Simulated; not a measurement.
Fe IV, 23 electrons, occupied as [Ar] 3d4.75 4d0.25 (fractional occupations, a model configuration). All-electron calculation, Dirac Kohn-Sham, B86b exchange with PBE correlation, spin-unpolarised, spherical densities, finite nucleus; open shells fill j = l - 1/2 first; Fermi nuclear charge, rms radius 3.7377 fm. Program: a radial shooting solver on a logarithmic mesh with Libxc functionals.

Spin-orbit splittings of the eigenvalues, e(l+1/2) - e(l-1/2), with zeta = 2 splitting/(2l+1) and mean radii in bohr:

[
 {"shell": "2p", "occ.": "6", "splitting (eV)": "12.48", "zeta (eV)": "8.323", "<r> j=l-1/2": "0.2334", "<r> j=l+1/2": "0.2364"},
 {"shell": "3p", "occ.": "6", "splitting (eV)": "1.593", "zeta (eV)": "1.062", "<r> j=l-1/2": "0.8358", "<r> j=l+1/2": "0.8444"},
 {"shell": "3d", "occ.": "4.75", "splitting (eV)": "0.1824", "zeta (eV)": "0.07295", "<r> j=l-1/2": "0.9716", "<r> j=l+1/2": "0.9749"},
 {"shell": "4d", "occ.": "0.25", "splitting (eV)": "0.01928", "zeta (eV)": "0.007710", "<r> j=l-1/2": "3.509", "<r> j=l+1/2": "3.514"}
]

Time and hardware: the run behind this took 0.13 s of wall time on one thread (processor not recorded).
